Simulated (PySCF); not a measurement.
Can point charges reproduce the dipole moment of `CC1=C(C)[P@@](C)(=S)CC1`?

Coordinates (GFN2-xTB, Å) and charges (e) from the PBE0/pcSseg-1 density (PySCF):

```tsv
atom	x	y	z	Mulliken	IAO	Hirshfeld	ESP-fitted
C1	2.458	-0.178	0.711	-0.1294	-0.4309	-0.1126	-0.6033
C2	1.077	-0.280	0.154	-0.2811	+0.0294	+0.0177	+0.3141
C3	0.270	0.746	-0.122	-0.4934	-0.2532	-0.0549	-0.0545
C4	0.532	2.208	0.008	-0.1336	-0.4327	-0.1213	-0.4914
P5	-1.320	0.174	-0.803	+0.4579	+1.0808	+0.3387	+0.2957
C6	-2.488	0.156	0.620	-0.3812	-0.6534	-0.1612	-0.6282
S7	-2.022	1.058	-2.378	-0.3710	-0.6258	-0.3424	-0.3939
C8	-0.708	-1.562	-0.982	-0.3838	-0.4839	-0.1095	-0.3231
C9	0.528	-1.665	-0.086	-0.1300	-0.2663	-0.0689	-0.2198
H10	2.677	0.831	1.048	+0.1231	+0.1510	+0.0488	+0.1751
H11	2.575	-0.865	1.548	+0.1250	+0.1523	+0.0497	+0.1552
H12	3.186	-0.458	-0.051	+0.1378	+0.1575	+0.0519	+0.1749
H13	-0.199	2.753	-0.591	+0.1406	+0.1626	+0.0370	+0.1579
H14	0.438	2.532	1.045	+0.1302	+0.1508	+0.0445	+0.1658
H15	1.529	2.467	-0.344	+0.1343	+0.1542	+0.0491	+0.1521
H16	-3.412	-0.323	0.297	+0.1607	+0.1694	+0.0518	+0.2032
H17	-2.706	1.189	0.889	+0.1592	+0.1702	+0.0521	+0.2154
H18	-2.064	-0.370	1.472	+0.1349	+0.1558	+0.0456	+0.1946
H19	-0.441	-1.688	-2.035	+0.1744	+0.1687	+0.0471	+0.1259
H20	-1.480	-2.294	-0.739	+0.1485	+0.1547	+0.0479	+0.1742
H21	0.268	-2.113	0.878	+0.1415	+0.1435	+0.0422	+0.0980
H22	1.293	-2.300	-0.540	+0.1354	+0.1453	+0.0464	+0.1121
```

Task: Form Σ q r in debye for every column and set it beside the full dipole.

Result: The full density gives (2.60, -2.31, 4.16) D, 5.42 D in size; dipole vectors point from the negative to the positive end.

```csv
scheme,μx,μy,μz,size (D),share of the full size (%),angle to the full dipole (°)
Mulliken,2.19,-1.42,4.26,5.00,92,10
IAO,2.26,-2.44,4.11,5.28,97,4
Hirshfeld,2.06,-1.84,3.01,4.09,75,3
ESP-fitted,2.60,-2.38,4.28,5.54,102,1
```

Task: Which set comes closest?

Result: Length of the difference vector: ESP-fitted 0.14 D, IAO 0.36 D, Mulliken 0.99 D, Hirshfeld 1.35 D. Closest: ESP-fitted. ESP charges are fitted to the potential around the molecule, whose slowest-falling term is the dipole's. The schemes that divide the density aren't constrained to reproduce the dipole.

Task: What is left for the Hirshfeld atoms' own dipoles?

Result: The shares of the density sum to the whole, so what Σ q r misses lies in dipoles about the nuclei. The atomic dipoles sum to (2.60, -2.31, 4.16) − (2.06, -1.84, 3.01) = (0.54, -0.47, 1.15) D, 1.35 D in size.

Task: With the origin at the mean of the coordinates, (0.000, 0.001, 0.000) Å, which are the largest single terms, by size, of the ESP-fitted dipole along the direction of the full one?

Result: S7 +6.14, C1 -5.22, C6 +2.36, H11 +2.08, P5 -1.88 D; all 22 atoms together +5.54 D. The single terms depend on the origin, their sum doesn't.

Task: Give the size of the full dipole in other units.

Result: 5.42 D = 2.132 au = 1.128 e·Å = 18.08 × 10⁻³⁰ C·m.

One conformer (not necessarily the lowest) at the GFN2-xTB geometry, without solvent, vibrations or thermal averaging.

The PBE0/pcSseg-1 NMR shielding run behind this (22 atoms in its input) took 90 s of wall time on one thread of Arm Neoverse N1, with a peak memory of 1.1 GiB. The host was shared, so the time is rough.
